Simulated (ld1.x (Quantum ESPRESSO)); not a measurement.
## chromium (Cr) ultrasoft: all-electron and pseudo phase curves

chromium, ultrasoft, made with ld1.x (Quantum ESPRESSO) 7.5 (PBE, scalar-relativistic). Core [Ne], reference 3s2 3p6 3d4.5 4s0 4p0 (charge +1.5). Waves: 3s (bound): rcut 1.20, rcutus 1.30 bohr; 4s (bound, empty): rcut 1.20, rcutus 1.30 bohr; 3p (bound): rcut 1.55, rcutus 1.80 bohr; 4p (bound, empty): rcut 1.55, rcutus 1.80 bohr; 3d (bound): rcut 1.90, rcutus 2.30 bohr; 3d channel at -0.15 Ry: rcut 1.90, rcutus 2.30 bohr. Local part: all-electron potential smoothed inside 1.10 bohr (lloc = -2). Core correction: a·sin(br)/r model core inside 1.25 bohr. Augmentation charge: PSQ, inside the norm-conserving radii.

The phase is arctan(r·u′/u) with u = r·R(r), unwrapped; energies in Ry, scanned from -8 to 5 Ry. A pole is an energy at which the radial function vanishes at the test radius. The pseudo phase is shifted by a multiple of π to meet the all-electron one at the reference energy, and phase errors are pseudo minus all-electron; the curves can meet again beyond the range given. Levels narrower than the energy grid can be missing from the lists of poles.

Problem. For each channel, where are the poles, and over which energies does the pseudopotential scatter like the atom?

Solution.

```
channel  radius (bohr)  reference energy (Ry)  poles, all-electron       poles, pseudo  unbroken range about the reference energy with phases within 0.05 rad  phase error 1 Ry above the reference energy (rad)
      s           2.50                  -1.03          -6.41, 1.51         -6.41, 2.11                                                              below 2.0                                             +0.010
      p           2.50                  -0.70          -4.29, 2.52  -4.29, -2.78, 0.21                                                           -1.3 to -0.5                                             -0.709
      d           2.50                  -1.17          -0.94, 4.12         -0.94, 2.02                                                              below 0.6                                             -0.000
```

The ghost test of this file was not conclusive. Its overlap operator is not positive definite in a basis up to 400 Ry (lowest eigenvalue s -1.99, p -5.77), so the file is unfit for use: the generalised eigenproblem breaks down once the basis is large enough, and its test numbers describe a broken file.

Phases in the s channel:

```csv
E (Ry),all-electron,pseudo
-8.00,1.408,1.408
-7.52,1.400,1.400
-7.04,1.388,1.388
-6.56,1.335,1.336
-6.08,-1.746,-1.745
-5.60,-1.766,-1.766
-5.12,-1.782,-1.782
-4.64,-1.800,-1.799
-4.16,-1.822,-1.821
-3.68,-1.850,-1.849
-3.20,-1.889,-1.888
-2.72,-1.947,-1.945
-2.24,-2.042,-2.040
-1.76,-2.230,-2.228
-1.28,-2.699,-2.698
-0.80,-3.666,-3.665
-0.32,-4.257,-4.250
0.16,-4.486,-4.475
0.64,-4.600,-4.582
1.12,-4.670,-4.645
1.60,-4.721,-4.684
2.08,-4.763,-4.711
2.56,-4.801,-4.729
3.04,-4.841,-4.741
3.52,-4.888,-4.750
4.00,-4.950,-4.756
4.48,-5.045,-4.762
4.96,-5.222,-4.768
```

Time and hardware: the calculation behind this took 2 s (wall time) on one thread (processor not recorded).
